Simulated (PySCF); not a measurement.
Isomers of C6H11FOSi.

All values: PBE0/pcSseg-1 (PySCF) at GFN2-xTB geometries, gas phase, one conformer each.

Question: Rank by the lowest IAO charge on any atom, highest value first.
A. `[CH2:1]=[C:2]([CH3:3])[Si@@H:4]([CH:5]=[O:6])[C@@H:7]([CH3:8])[F:9]` with C1–C2–Si4–C5 -116°, C2–Si4–C5–O6 -38°, C2–Si4–C7–C8 79°
B. `[CH3:1][Si@@H:2]1[CH2:3][C@@:4]12[CH2:5][O:6][CH2:7][C@@H:8]2[F:9]` with C1–Si2–C3–C4 -104°, Si2–C3–C4–C5 -116°, C3–C4–C5–O6 -167°, C4–C5–O6–C7 40°
C. `[CH3:1][CH2:2][CH2:3][SiH2:4]/[C:5]([F:6])=[CH:7]/[CH:8]=[O:9]` with C1–C2–C3–Si4 180°, C2–C3–Si4–C5 179°, C3–Si4–C5–F6 71°, C5–C7–C8–O9 179°
D. `[F:1][CH2:2][CH2:3][SiH2:4][O:5][C@:6]12[CH2:7][C@H:8]1[CH2:9]2` with F1–C2–C3–Si4 57°, C2–C3–Si4–O5 173°, C3–Si4–O5–C6 177°, Si4–O5–C6–C7 42°
E. `[F:1][C@@H:2]1[CH2:3][CH2:4][CH:5]=[CH:6][C@H:7]1[O:8][SiH3:9]` with C6–C7–O8–Si9 -163°, F1–C2–C3–C4 176°, C2–C3–C4–C5 46°, C3–C4–C5–C6 -15°, C5–C6–C7–O8 -137°
F. `[CH3:1][CH2:2][C@H:3]1[CH2:4][Si@:5]([F:6])([CH:7]=[O:8])[CH2:9]1` with C1–C2–C3–C4 69°, C4–Si5–C7–O8 -47°, C2–C3–C4–Si5 130°, C3–C4–Si5–F6 -120°, C4–Si5–C9–C3 7°, C2–C3–C9–Si5 -131°

Answer: A (-0.431 e), C (-0.531 e), F (-0.571 e), D (-0.591 e), E (-0.642 e), B (-0.710 e).

Question: Rank by HOMO energy, highest first.
A. `[F:1][C@@H:2]1[CH2:3][O:4][CH2:5][C@:6]12[CH2:7][C@H:8]2[SiH3:9]` with F1–C2–C3–O4 -137°, C2–C3–O4–C5 35°, C3–O4–C5–C6 -38°, O4–C5–C6–C7 169°
B. `[CH3:1][CH2:2][CH2:3][SiH2:4]/[C:5]([F:6])=[CH:7]/[CH:8]=[O:9]` with C1–C2–C3–Si4 180°, C2–C3–Si4–C5 179°, C3–Si4–C5–F6 71°, C5–C7–C8–O9 179°
C. `[CH3:1][Si@@H:2]1[CH2:3][C@@:4]12[CH2:5][O:6][CH2:7][C@@H:8]2[F:9]` with C1–Si2–C3–C4 -104°, Si2–C3–C4–C5 -116°, C3–C4–C5–O6 -167°, C4–C5–O6–C7 40°
D. `[F:1][SiH2:2][CH2:3][O:4][C:5]1=[CH:6][CH2:7][CH2:8][CH2:9]1` with F1–Si2–C3–O4 -179°, Si2–C3–O4–C5 180°, C3–O4–C5–C6 0°, C5–C6–C7–C8 13°, C6–C7–C8–C9 -21°, C7–C8–C9–C5 20°, O4–C5–C9–C8 168°
E. `[CH2:1]=[CH:2][C:3](=[O:4])[Si@H:5]([F:6])[CH:7]([CH3:8])[CH3:9]` with C1–C2–C3–O4 4°, C2–C3–Si5–F6 -5°, C3–Si5–C7–C8 -68°
F. `[F:1][CH2:2][CH2:3][SiH2:4][O:5][C@:6]12[CH2:7][C@H:8]1[CH2:9]2` with F1–C2–C3–Si4 57°, C2–C3–Si4–O5 173°, C3–Si4–O5–C6 177°, Si4–O5–C6–C7 42°

Answer: D (-6.37 eV), F (-6.56 eV), C (-6.79 eV), E (-6.99 eV), B (-7.38 eV), A (-7.59 eV).

Question: Rank by HOMO–LUMO gap, highest first.
A. `[F:1][CH2:2][CH2:3][SiH2:4][O:5][C@:6]12[CH2:7][C@H:8]1[CH2:9]2` with F1–C2–C3–Si4 57°, C2–C3–Si4–O5 173°, C3–Si4–O5–C6 177°, Si4–O5–C6–C7 42°
B. `[CH2:1]=[CH:2][C:3](=[O:4])[Si@H:5]([F:6])[CH:7]([CH3:8])[CH3:9]` with C1–C2–C3–O4 4°, C2–C3–Si5–F6 -5°, C3–Si5–C7–C8 -68°
C. `[CH3:1][C:2]#[C:3][Si@@H:4]([F:5])[C@H:6]([CH3:7])[CH2:8][OH:9]` with C3–Si4–C6–C7 -179°, Si4–C6–C8–O9 48°, C6–C8–O9–H 61°
D. `[F:1][C@@H:2]1[CH2:3][CH2:4][CH:5]=[CH:6][C@H:7]1[O:8][SiH3:9]` with C6–C7–O8–Si9 -163°, F1–C2–C3–C4 176°, C2–C3–C4–C5 46°, C3–C4–C5–C6 -15°, C5–C6–C7–O8 -137°
E. `[CH3:1]/[CH:2]=[C:3]1\[SiH2:4][C@@H:5]([O:6][CH3:7])[C@H:8]1[F:9]` with Si4–C5–O6–C7 179°, C2–C3–Si4–C5 159°, C3–Si4–C5–O6 -105°, Si4–C5–C8–F9 -136°, C2–C3–C8–C5 -158°
F. `[CH3:1]/[CH:2]=[C:3]1/[SiH2:4][C@@H:5]([CH2:6][OH:7])[C@H:8]1[F:9]` with Si4–C5–C6–O7 -60°, C5–C6–O7–H -61°, C2–C3–Si4–C5 169°, C3–Si4–C5–C6 -109°, Si4–C5–C8–F9 -131°, C2–C3–C8–C5 -168°

Answer: C (7.64 eV), D (7.47 eV), A (7.16 eV), F (6.78 eV), E (6.46 eV), B (4.70 eV).

All values together:

```
                        SMILES  μ (D)  HOMO (eV)  LUMO (eV)  lowest IAO charge (e)  highest IAO charge (e)  lowest Hirshfeld charge (e)  highest Hirshfeld charge (e)
C/C=C1\[SiH2][C@@H](OC)[C@H]1F   1.30      -7.06      -0.60             -0.420 (C)             +0.717 (Si)                   -0.142 (O)                   +0.331 (Si)
          CCC[SiH2]/C(F)=C/C=O   4.41      -7.38      -1.94             -0.531 (C)             +0.751 (Si)                   -0.233 (O)                   +0.348 (Si)
    F[C@@H]1CCC=C[C@H]1O[SiH3]   1.96      -7.43       0.04             -0.642 (O)             +0.871 (Si)                   -0.219 (O)                   +0.371 (Si)
        C=CC(=O)[Si@H](F)C(C)C   0.81      -6.99      -2.29             -0.542 (F)             +1.139 (Si)                   -0.213 (O)                   +0.436 (Si)
     FCC[SiH2]O[C@]12C[C@H]1C2   1.01      -6.56       0.61             -0.591 (O)             +1.009 (Si)                   -0.205 (O)                   +0.400 (Si)
  C[Si@@H]1C[C@@]12COC[C@@H]2F   2.21      -6.79       0.43             -0.710 (C)             +0.798 (Si)                   -0.201 (C)                   +0.342 (Si)
F[C@@H]1COC[C@]12C[C@H]2[SiH3]   0.86      -7.59       0.79             -0.412 (C)             +0.599 (Si)                   -0.153 (O)                   +0.315 (Si)
  C=C(C)[Si@@H](C=O)[C@@H](C)F   2.90      -6.79      -1.48             -0.431 (C)             +0.818 (Si)                   -0.200 (O)                   +0.347 (Si)
      CC[C@H]1C[Si@](F)(C=O)C1   1.72      -7.04      -1.89             -0.571 (C)             +1.258 (Si)                   -0.210 (F)                   +0.464 (Si)
             F[SiH2]COC1=CCCC1   1.35      -6.37       0.16             -0.544 (F)             +1.121 (Si)                   -0.213 (F)                   +0.442 (Si)
      CC#C[Si@@H](F)[C@H](C)CO   1.91      -7.66      -0.02           -0.545 (F/O)             +1.212 (Si)                   -0.217 (O)                   +0.433 (Si)
C/C=C1/[SiH2][C@@H](CO)[C@H]1F   2.04      -7.44      -0.66             -0.547 (O)             +0.711 (Si)                   -0.227 (O)                   +0.328 (Si)
```

Conformers: `[CH3:1]/[CH:2]=[C:3]1\[SiH2:4][C@@H:5]([O:6][CH3:7])[C@H:8]1[F:9]` with Si4–C5–O6–C7 179°, C2–C3–Si4–C5 159°, C3–Si4–C5–O6 -105°, Si4–C5–C8–F9 -136°, C2–C3–C8–C5 -158°; `[CH3:1][CH2:2][CH2:3][SiH2:4]/[C:5]([F:6])=[CH:7]/[CH:8]=[O:9]` with C1–C2–C3–Si4 180°, C2–C3–Si4–C5 179°, C3–Si4–C5–F6 71°, C5–C7–C8–O9 179°; `[F:1][C@@H:2]1[CH2:3][CH2:4][CH:5]=[CH:6][C@H:7]1[O:8][SiH3:9]` with C6–C7–O8–Si9 -163°, F1–C2–C3–C4 176°, C2–C3–C4–C5 46°, C3–C4–C5–C6 -15°, C5–C6–C7–O8 -137°; `[CH2:1]=[CH:2][C:3](=[O:4])[Si@H:5]([F:6])[CH:7]([CH3:8])[CH3:9]` with C1–C2–C3–O4 4°, C2–C3–Si5–F6 -5°, C3–Si5–C7–C8 -68°; `[F:1][CH2:2][CH2:3][SiH2:4][O:5][C@:6]12[CH2:7][C@H:8]1[CH2:9]2` with F1–C2–C3–Si4 57°, C2–C3–Si4–O5 173°, C3–Si4–O5–C6 177°, Si4–O5–C6–C7 42°; `[CH3:1][Si@@H:2]1[CH2:3][C@@:4]12[CH2:5][O:6][CH2:7][C@@H:8]2[F:9]` with C1–Si2–C3–C4 -104°, Si2–C3–C4–C5 -116°, C3–C4–C5–O6 -167°, C4–C5–O6–C7 40°; `[F:1][C@@H:2]1[CH2:3][O:4][CH2:5][C@:6]12[CH2:7][C@H:8]2[SiH3:9]` with F1–C2–C3–O4 -137°, C2–C3–O4–C5 35°, C3–O4–C5–C6 -38°, O4–C5–C6–C7 169°; `[CH2:1]=[C:2]([CH3:3])[Si@@H:4]([CH:5]=[O:6])[C@@H:7]([CH3:8])[F:9]` with C1–C2–Si4–C5 -116°, C2–Si4–C5–O6 -38°, C2–Si4–C7–C8 79°; `[CH3:1][CH2:2][C@H:3]1[CH2:4][Si@:5]([F:6])([CH:7]=[O:8])[CH2:9]1` with C1–C2–C3–C4 69°, C4–Si5–C7–O8 -47°, C2–C3–C4–Si5 130°, C3–C4–Si5–F6 -120°, C4–Si5–C9–C3 7°, C2–C3–C9–Si5 -131°; `[F:1][SiH2:2][CH2:3][O:4][C:5]1=[CH:6][CH2:7][CH2:8][CH2:9]1` with F1–Si2–C3–O4 -179°, Si2–C3–O4–C5 180°, C3–O4–C5–C6 0°, C5–C6–C7–C8 13°, C6–C7–C8–C9 -21°, C7–C8–C9–C5 20°, O4–C5–C9–C8 168°; `[CH3:1][C:2]#[C:3][Si@@H:4]([F:5])[C@H:6]([CH3:7])[CH2:8][OH:9]` with C3–Si4–C6–C7 -179°, Si4–C6–C8–O9 48°, C6–C8–O9–H 61°; `[CH3:1]/[CH:2]=[C:3]1/[SiH2:4][C@@H:5]([CH2:6][OH:7])[C@H:8]1[F:9]` with Si4–C5–C6–O7 -60°, C5–C6–O7–H -61°, C2–C3–Si4–C5 169°, C3–Si4–C5–C6 -109°, Si4–C5–C8–F9 -131°, C2–C3–C8–C5 -168°.

Time and hardware: 12 timed runs behind this (PBE0/pcSseg-1 NMR shielding; inputs of 20 atoms) took 37 s to 1.7 min of wall time each (median 78 s), on one thread of various Arm Neoverse processors. The hosts were shared with other jobs, which can slow a run.
